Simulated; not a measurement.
The erbium ion Er55+, 13 electrons, occupied as [Ne] 3s2 3p1 (the NIST ground configuration). Method: Dirac Kohn-Sham, AM05, spin-unpolarised, spherical densities, finite nucleus; open shells are shared between the two j in proportion to 2j + 1; Fermi nuclear charge, rms radius 5.2516 fm; computed with a radial shooting solver on a logarithmic mesh with Libxc functionals.

Spin-orbit splittings of the eigenvalues, e(l+1/2) - e(l-1/2), with zeta = 2 splitting/(2l+1) and mean radii in bohr:

| shell | occ. | splitting (eV) | zeta (eV) | <r> j=l-1/2 | <r> j=l+1/2 |
|---|---|---|---|---|---|
| 2p | 6 | 944.2 | 629.4 | 0.07039 | 0.07736 |
| 3p | 1 | 250.5 | 167.0 | 0.1922 | 0.2025 |
| 3d | 0 | 60.57 | 24.23 | 0.1737 | 0.1770 |

Timing: the calculation behind this needed 0.07 s of wall time on one thread (processor not recorded).
